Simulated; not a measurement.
Initial-state core-level shifts of the curium ion Cm2+ when its valence configuration changes from [Rn] 5f8. Method: scalar-relativistic Kohn-Sham, PBEsol, spin-polarised, spherical densities, point nucleus; open shells are filled with parallel spins first (spin-orbit coupling, left out, can overturn this in heavy ions); computed with a radial shooting solver on a logarithmic mesh with Libxc functionals. Shifts are changes of the shell-averaged eigenvalues in eV (positive: less bound).

\begin{tabular}{lrrrr}
valence & 1s & 2s & 3s & 4p \\ \hline
5f7.5 7s0.5 & -3.024 & -3.158 & -3.292 & -3.272 \\
5f5.5 6d2 7s0.5 & -13.519 & -14.178 & -15.081 & -14.879 \\
5f7.5 7p0.5 & -3.779 & -3.904 & -4.032 & -4.015 \\
5f4.5 6d2 7s1.5 & -21.297 & -22.348 & -23.680 & -23.309 \\
5f7 7p1 & -7.725 & -7.991 & -8.263 & -8.219 \\
5f7 7s1 & -6.232 & -6.513 & -6.795 & -6.746 \\
5f6 7s2 & -13.573 & -14.190 & -14.809 & -14.653 \\
5f7 6d1 & -4.584 & -4.800 & -5.119 & -5.076 \\
5f6 7p2 & -16.375 & -16.979 & -17.596 & -17.443 \\
\end{tabular}

Timing: 10 timed runs behind this took 0.37 to 0.42 s of wall time each (median 0.39 s), on one thread (processor not recorded).
